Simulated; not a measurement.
Q: Name a neutral molecule of Al, C, N, Si and H with HOMO–LUMO gap (PBE/def2-TZVPP) between 3.45 and 3.75 eV and size of the dipole moment (ωB97M-V/def2-TZVPP) between 1.70 and 2.00 D (PBE0-D4/def2-TZVP geometry).

A: `C=N[CH]([AlH2])[SiH3]` (3.58 eV, 1.74 D); `[SiH3][CH]1[NH][AlH]1` (3.48 eV, 1.95 D); `C=[N][AlH][SiH3]` (3.47 eV, 1.72 D); `C=[N][Al]([SiH3])[SiH3]` (3.49 eV, 1.96 D). Other molecules can fit too; these were computed, each in one conformer that needn't be the lowest.

Wall-clock times of runs on species here: PBE0-D4/def2-TZVP vibrational analysis (4 runs), 2.1 to 4.7 min each. They ran on 2 to 4 threads of various Arm Neoverse and Intel Xeon processors (where recorded). Some shared hosts; development build.
